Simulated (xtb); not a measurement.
C4H9O2Si, charge +1, singlet, geometry from GFN2-xTB (a state made from the parent by changing its charge), atoms displaced at random by about 0.02 Å a coordinate; GFN2-xTB with ALPB(cs2) (xtb).

The xtb input:
```
$ xtb mol.xyz --gfn 2 --chrg 1 --opt --alpb cs2 --json

# file mol.xyz
16

C     -2.79486063    -0.71491192     0.02774102
C     -1.52175438    -1.16540207     0.12821900
Si    -0.02473328    -0.12008288     0.02068853
O      1.48002972    -0.57974857     0.12935844
C      2.32887720    -1.70242248     0.28804537
O     -0.25798131     1.40869228    -0.17424825
C      0.31224384     2.69203021    -0.39144641
H     -2.99068637     0.36811665    -0.09313902
H     -3.64556641    -1.37678649     0.17115265
H     -1.40644278    -2.22281701     0.28680155
H      2.20195294    -2.14615347     1.23092541
H      3.35622250    -1.30688885     0.23205213
H      2.18943023    -2.42644945    -0.52358477
H      1.39294646     2.64838848    -0.26157922
H      0.01164015     3.04896499    -1.40348756
H     -0.09194025     3.37133723     0.35359137
```

Output, abridged:

```
   ID    Z sym.   atoms
    1    6 C      1, 2, 5, 7
    2   14 Si     3
    3    8 O      4, 6
    4    1 H      8-16

           -------------------------------------------------
          |                Calculation Setup                |
           -------------------------------------------------

           -------------------------------------------------
          |                 G F N 2 - x T B                 |
           -------------------------------------------------

      * Solvation model:               ALPB
        Solvent                        cs2
        Parameter file                 internal GFN2-xTB/ALPB
        Dielectric constant                2.6400E+00
        Reference state                gsolv [1 M gas/solution]
        Free energy shift                  4.9805E-03 Eh       3.1253E+00 kcal/mol
        Temperature                        2.9815E+02 K
        Density                            1.2600E+00 kg/L
        Solvent mass                       7.6140E+01 g/mol
        Interaction kernel             P16
        Born radius scaling (c1)           1.3548E+00
        Born radii integrator          GBOBC
        Born offset                        0.0000E+00 a0       0.0000E+00 AA
        H-bond correction              false
        Ion screening                  false
        Surface tension                    1.0000E-05 Eh       1.5569E+01 dyn/cm
        Grid points                               230 per atom

          ...................................................
          :                      SETUP                      :
          :.................................................:
          :  # basis functions                  43          :
          :  # atomic orbitals                  42          :
          :  # shells                           24          :
          :  # electrons                        40          :
          :  max. iterations                   250          :
          :  Hamiltonian                  GFN2-xTB          :
          :  restarted?                      false          :
          :  GBSA solvation                   true          :
          :  PC potential                    false          :
          :  electronic temp.          300.0000000     K    :
          :  accuracy                    1.0000000          :
          :  -> integral cutoff          0.2500000E+02      :
          :  -> integral neglect         0.1000000E-07      :
          :  -> SCF convergence          0.1000000E-05 Eh   :
          :  -> wf. convergence          0.1000000E-03 e    :
          :  Broyden damping             0.4000000          :
          :  net charge                          1          :
          :  unpaired electrons                  0          :
          ...................................................

 iter      E             dE          RMSdq      gap      omega  full diag
   1    -22.8933294 -0.228933E+02  0.686E+00    4.52       0.0  T
   2    -22.9423414 -0.490119E-01  0.492E+00    4.08       1.0  T
   3    -22.9323243  0.100171E-01  0.144E+00    4.08       1.0  T
   4    -22.9373950 -0.507071E-02  0.135E+00    3.84       1.0  T
   5    -22.9505666 -0.131716E-01  0.610E-01    3.94       1.0  T
   6    -22.9510318 -0.465116E-03  0.239E-01    4.03       1.0  T
   7    -22.9509408  0.909256E-04  0.205E-01    3.99       1.0  T
   8    -22.9511112 -0.170386E-03  0.484E-02    4.03       1.0  T
   9    -22.9511371 -0.258350E-04  0.161E-02    4.02       1.5  T
  10    -22.9511371 -0.139919E-07  0.806E-03    4.02       3.1  T
  11    -22.9511371 -0.639185E-08  0.331E-03    4.02       7.6  T
  12    -22.9511371 -0.616994E-07  0.148E-03    4.02      16.9  T
  13    -22.9511372 -0.271591E-07  0.239E-04    4.02     104.4  T
  14    -22.9511372 -0.324974E-09  0.126E-04    4.02     199.0  T

   *** convergence criteria satisfied after 14 iterations ***

         :::::::::::::::::::::::::::::::::::::::::::::::::::::
[...]
         :: total energy             -22.678479365598 Eh    ::
 * total energy  :   -22.6784794 Eh     change       -0.1624159E-09 Eh
 * total energy  :   -22.6817996 Eh     change       -0.3320222E-02 Eh
 * total energy  :   -22.6820850 Eh     change       -0.2854008E-03 Eh
 * total energy  :   -22.6825807 Eh     change       -0.4957125E-03 Eh
 * total energy  :   -22.6826134 Eh     change       -0.3272185E-04 Eh
 * total energy  :   -22.6826425 Eh     change       -0.2912232E-04 Eh
 * total energy  :   -22.6826584 Eh     change       -0.1584165E-04 Eh
 * total energy  :   -22.6826630 Eh     change       -0.4649978E-05 Eh
 * total energy  :   -22.6826653 Eh     change       -0.2301931E-05 Eh
   *** GEOMETRY OPTIMIZATION CONVERGED AFTER 9 ITERATIONS ***
         :: total energy             -22.682665338388 Eh    ::
[...]
        29                          0.0549187               1.4944
        30                          0.0719709               1.9584
        31                          0.0806701               2.1951
       ...                                ...                  ...
        42                          0.9288441              25.2751
      -------------------------------------------------------------
                  HL-Gap            0.1494690 Eh            4.0673 eV
             Fermi-level           -0.4323394 Eh          -11.7646 eV

     #   Z          covCN         q      C6AA      α(0)
     1   6 C        2.854    -0.044    29.086     8.839
     2   6 C        2.786    -0.079    29.961     8.966
     3  14 Si       2.484     0.636   169.844    28.528
     4   8 O        1.620    -0.204    17.423     5.634
     5   6 C        3.643     0.004    20.869     6.568
     6   8 O        1.620    -0.221    17.696     5.678
     7   6 C        3.644     0.005    20.834     6.561
     8   1 H        0.926     0.101     1.778     2.085
     9   1 H        0.926     0.107     1.719     2.050
    10   1 H        0.925     0.106     1.734     2.059
    11   1 H        0.925     0.093     1.851     2.127
    12   1 H        0.925     0.108     1.711     2.045
    13   1 H        0.925     0.092     1.857     2.131
    14   1 H        0.925     0.091     1.874     2.141
    15   1 H        0.925     0.102     1.768     2.079
    16   1 H        0.925     0.103     1.760     2.074

 Mol. C6AA /au·bohr⁶  :       2782.417874
 Mol. C8AA /au·bohr⁸  :      85647.360461
 Mol. α(0) /au        :         89.567012

Wiberg/Mayer (AO) data.
largest (>0.10) Wiberg bond orders for each atom

 ---------------------------------------------------------------------------
     #   Z sym  total        # sym  WBO       # sym  WBO       # sym  WBO
 ---------------------------------------------------------------------------
     1   6 C    3.956 --     2 C    1.926     8 H    0.969     9 H    0.964
     2   6 C    3.984 --     1 C    1.926     3 Si   0.973    10 H    0.948
     3  14 Si   4.148 --     4 O    1.491     6 O    1.459     2 C    0.973
     4   8 O    2.552 --     3 Si   1.491     5 C    0.923
     5   6 C    3.875 --    13 H    0.975    11 H    0.975    12 H    0.971
                             4 O    0.923
     6   8 O    2.521 --     3 Si   1.459     7 C    0.919
     7   6 C    3.876 --    14 H    0.980    16 H    0.969    15 H    0.969
                             6 O    0.919
     8   1 H    0.990 --     1 C    0.969
     9   1 H    0.988 --     1 C    0.964
    10   1 H    0.989 --     2 C    0.948
    11   1 H    0.991 --     5 C    0.975
    12   1 H    0.988 --     5 C    0.971
    13   1 H    0.991 --     5 C    0.975
    14   1 H    0.992 --     7 C    0.980
    15   1 H    0.989 --     7 C    0.969
    16   1 H    0.989 --     7 C    0.969
 ---------------------------------------------------------------------------

Topologies differ in total number of bonds
Writing topology from bond orders to xtbtopo.mol

molecular dipole:
                 x           y           z       tot (Debye)
 q only:        0.109      -0.291       0.039
   full:        0.129      -0.414       0.054       1.111
molecular quadrupole (traceless):
                xx          xy          yy          xz          yz          zz
 q only:        5.687      -1.635       6.925       0.508      -2.892     -12.612
  q+dip:        6.345      -0.798       5.915       0.374      -2.675     -12.260
   full:        4.058      -1.164       6.011       0.360      -2.373     -10.069

optimized geometry written to: xtbopt.xyz

           -------------------------------------------------
          | TOTAL ENERGY              -22.682665338388 Eh   |
          | GRADIENT NORM               0.000723887347 Eh/α |
          | HOMO-LUMO GAP               4.067259647032 eV   |
           -------------------------------------------------

normal termination of xtb
```
